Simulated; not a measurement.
acetate (C2H3O2), SMILES CC(=O)[O-], charge -1. Atoms are numbered in the order given.

```xyz
7

C     -1.3380    -0.1584    -0.0091
C      0.2029     0.0158     0.0002
O      0.8820    -1.0309    -0.0936
O      0.6023     1.1978     0.1029
H     -1.7584     0.2460     0.9255
H     -1.6270    -1.2138    -0.1158
H     -1.7702     0.4291    -0.8346
```
Charge -1, spin multiplicity 1.

Coordinates come from a PBE0-D3(BJ)/def2-SVPD optimisation.

Two levels are set side by side: PBE-D3(BJ)/def2-SVPD and PBE0-D3(BJ)/def2-SVPD. Each level has its own optimised geometry; the coordinates shown are those of the second. Differences are taken from unrounded values.

```json
[
 {"quantity": "mean bond length (Å)", "PBE0-D3(BJ)": "1.226"},
 {"quantity": "bond C1–C2 (Å)", "PBE0-D3(BJ)": "1.551"},
 {"quantity": "bond C2–O3 (Å)", "PBE0-D3(BJ)": "1.251"},
 {"quantity": "bond C2–O4 (Å)", "PBE0-D3(BJ)": "1.252"},
 {"quantity": "bond C1–H5 (Å)", "PBE0-D3(BJ)": "1.102"},
 {"quantity": "bond C1–H6 (Å)", "PBE0-D3(BJ)": "1.099"},
 {"quantity": "bond C1–H7 (Å)", "PBE0-D3(BJ)": "1.102"}
]
```

Q: What does PBE-D3(BJ) give, and how far is it from PBE0-D3(BJ)? (Estimate from the structure and the level; the computed values follow.)

A: 
```csv
quantity,PBE-D3(BJ),PBE-D3(BJ) minus PBE0-D3(BJ)
mean bond length (Å),1.237,0.011
bond C1–C2 (Å),1.565,0.014
bond C2–O3 (Å),1.266,0.015
bond C2–O4 (Å),1.266,0.014
bond C1–H5 (Å),1.110,0.008
bond C1–H6 (Å),1.108,0.008
bond C1–H7 (Å),1.110,0.008
```

Exact exchange shortens and stiffens bonds; PBE has none. Differences between two approximate levels are no errors against the true value.
